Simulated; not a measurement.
`[SH][Zn][Cl]` + CH₃SH → `C[S][Zn][Cl]` + H₂S at 600 K and 1 bar (ligand exchange at a Zn–S bond).

Program: an electronic-structure code. Geometries: PBE0-D4/def2-TZVP. ΔE: electronic, gas phase. CBS: MP2 limit from def2 TZ/QZ plus the TZ coupled-cluster correction, frozen cores. This one scheme is used for every species. Scalar relativity is left out up to krypton. One conformer a species, not always the lowest.

```csv
species,CCSD(T)/CBS energy (Eh),H − E (kJ/mol),S (J/(mol·K))
`[SH][Zn][Cl]`,-2636.62673,63.0,354.9
CH₃SH,-438.22835,152.3,296.8
`C[S][Zn][Cl]`,-2675.87800,154.9,417.6
H₂S,-398.97279,60.8,230.9
```

H − E and S are ideal-gas, rigid-rotor, harmonic terms from PBE0-D4/def2-TZVP, for one conformer and one mirror image of each species. 1 Eh = 2625.50 kJ/mol, R = 8.31446 J/(mol·K).

Task: By hand: ΔE, ΔH, ΔS and ΔG.

Result: ΔE = (-2675.87800) + (-398.97279) − (-2636.62673) − (-438.22835) = 0.00429 Eh = 11.3 kJ/mol. Δ(H − E) = 154.9 + 60.8 − 63.0 − 152.3 = 0.4, so ΔH = 11.7 kJ/mol. ΔS = 417.6 + 230.9 − 354.9 − 296.8 = -3.2 J/(mol·K). ΔG = 11.7 − 600 × (-3.2)/1000 = 13.6 kJ/mol.

Task: By hand: the equilibrium constant, and the temperature at which ΔG would vanish if ΔH and ΔS stayed fixed.

Result: log₁₀ K = −ΔG/(RT ln 10) = -1.2. ΔH and −TΔS have one sign here, so there is no such temperature.

The number of gas molecules stays the same, so ΔS is small and ΔH decides. A doubt of 5 kJ/mol in ΔE shifts log₁₀ K by 0.4 here. Other conformers and mirror images would add mixing entropy, several J/(mol·K) or more a flexible species. These are equilibria of isolated gas molecules and say nothing of rates. Largest T1 diagnostic: 0.014 (customary marks: 0.02 for closed shells, 0.045 for open ones).

ΔS is within the doubt of such terms, so its sign, and with it that verdict, could turn.

Wall-clock times of runs on species here (3 to 7 atoms): PBE0-D4/def2-TZVP relaxation (4 runs), 0.6 to 20 s each; PBE0-D4/def2-TZVP vibrational analysis (4 runs), 2.9 to 54 s each. They ran on 2 to 4 threads of Arm Neoverse V2 or Intel Xeon 6975P-C (where recorded). Some hosts were shared, and the program was a development build.
